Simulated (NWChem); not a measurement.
System: C$_{4}$H$_{10}$N, doublet; SMILES CC[N]CC

The following NWChem deck was run.

```
start job
memory heap 200 mb stack 900 mb global 1100 mb
geometry units angstroms noautosym nocenter noautoz
  C     -2.445921     0.008931    -0.389716
  C     -1.194851     0.007307     0.468663
  N      0.000000     0.000000    -0.312686
  C      1.194851    -0.007307     0.468663
  C      2.445921    -0.008931    -0.389716
  H     -2.464660     0.894065    -1.042801
  H     -2.472321    -0.881613    -1.035146
  H     -3.355307     0.015480     0.230088
  H     -1.191579     0.888239     1.148711
  H     -1.198733    -0.867754     1.156244
  H      1.191579    -0.888239     1.148711
  H      1.198733     0.867754     1.156244
  H      2.472321     0.881613    -1.035146
  H      2.464660    -0.894065    -1.042801
  H      3.355307    -0.015480     0.230088
end
basis spherical
  * library 6-31g*
end
dft
  odft
  mult 2
  xc b3lyp
  iterations 150
end
cosmo
  dielec 3.9
end
task dft energy
```

In the optimisation the excess spin sits in b (C2, its own frame). Coordinates come from a PBE0/def2-SVP, spin-unrestricted optimisation. Not confirmed as a minimum by frequencies. No stability test was run on the SCF state.

Level: B3LYP/6-31G* with COSMO at NWChem's default radii, gas-phase geometry; the question gives the dielectric constant. Reactions with the solvent are ignored.

Question: Give the results of this calculation. (B3LYP/6-31G* (spherical d), spin-unrestricted, COSMO on the gas-phase geometry.) Quantities: electrostatic solvation energy (kcal/mol); dipole in solution (D).

Answer: electrostatic solvation energy (kcal/mol): -2.3
dipole in solution (D): 1.90
